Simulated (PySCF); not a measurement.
# Ionisation energy of Np⁸⁶⁺ by level of theory

Np⁸⁶⁺ [He] 2s2 2p3 (4S) → Np⁸⁷⁺ [He] 2s2 2p2 (3P), as a difference of total energies. All numbers are calculated (PySCF 2.14, scalar relativity by spin-free X2C-1e, in an even-tempered Gaussian basis (18 s from 77 bohr⁻², ratio 2.2; 13 p from 100 bohr⁻², ratio 2.2; 5 d from 360 bohr⁻², ratio 2.4; 5 f from 550 bohr⁻², ratio 2.4; 4 g from 820 bohr⁻², ratio 2.4)). Correlated levels: nothing frozen; virtual orbitals above 40 to 60 times the deepest correlated orbital energy dropped. The calculations carry no spin-orbit coupling.

```csv
method,ionisation energy (eV)
UHF,28540.9
LDA,28528.7
PBE,28532.8
PBE0,28535.1
r2SCAN,28541.8
M06-L,28540.7
PW91,28535.2
MP2 (all electrons),28541.5
SCS-MP2 (all electrons),28541.0
```

Spin-orbit coupling is strong in these open shells (close to jj coupling). The scalar numbers leave it out and a first-order estimate fails, so it can dominate the gap to the real levels.

For this ion Breit and QED terms and the two-electron picture change, all absent here, outweigh the differences among the correlated methods.

For comparison: 27210 ± 240 eV (theoretical estimate listed by NIST; NIST Atomic Spectra Database, ionization energies).
